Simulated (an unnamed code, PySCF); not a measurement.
Reaction 2 R1 + R2 → 2 P1 + P2, each structure at its B3LYP-D3(BJ)/def2-TZVP stationary point, reached from a drawn start (curvature not checked).
P1, H2O (SMILES O) (charge 0, multiplicity 1):
```xyz
3

O      0.0000     0.0000     0.3896
H      0.0000     0.7650    -0.1949
H      0.0000    -0.7650    -0.1949
```
R1: H2S (SMILES S), charge 0, multiplicity 1.
R2: C3H8O2 (SMILES COCOC), charge 0, multiplicity 1.
P2: C3H8S2 (SMILES CSCSC), charge 0, multiplicity 1.

P less R. No zero-point or thermal terms. One arrangement of each flexible species, with no search for the lowest.

Cores are frozen in the correlated methods.

Codes used: unnamed code (Gaussian orbitals); PySCF for the D3/D4 terms. No computed number here is a measurement.

PBE/def2-TZVPP gives -114.6 kJ/mol for the reaction energy.

Q: Predict the shift from PBE, with its sign, for: PBE-D3(BJ)/def2-TZVPP, r2SCAN/def2-TZVPP, PBE0/def2-TZVPP, wB97M-V/def2-TZVPP, B2PLYP/def2-TZVPP, MP2/cc-pV(Q+d)Z, CCSD(T)/cc-pV(T+d)Z.

A: PBE-D3(BJ)/def2-TZVPP -9.3; r2SCAN/def2-TZVPP 3.9; PBE0/def2-TZVPP -0.3; wB97M-V/def2-TZVPP 3.7; B2PLYP/def2-TZVPP 8.9; MP2/cc-pV(Q+d)Z -30.5; CCSD(T)/cc-pV(T+d)Z 14.6 kJ/mol. 4 of 7 lie above PBE; the widest gap is to MP2/cc-pV(Q+d)Z.

The unnamed code is a quantum-chemistry and plane-wave program.
